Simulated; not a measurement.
Input:

Input:
```yaml
crystal:
  periodic: [false, false, false]
  atoms:
    - {symbol: Si, position_ang: [-0.00000000, -0.00000000, -1.60880547]}
    - {symbol: Br, position_ang: [0.00000000, 0.00000000, 0.64352219]}
basis:
  gaussian:
    orbitals: STO-3G
magnetization: {spin_polarized: true, initial_magnetization: 1}
correlation: {method: fci, electrons: outside_noble_gas}
```

**Question.** Predict the final energy.

**Answer.** -2830.27171 Eh (FCI/STO-3G). The basis has 27 functions.
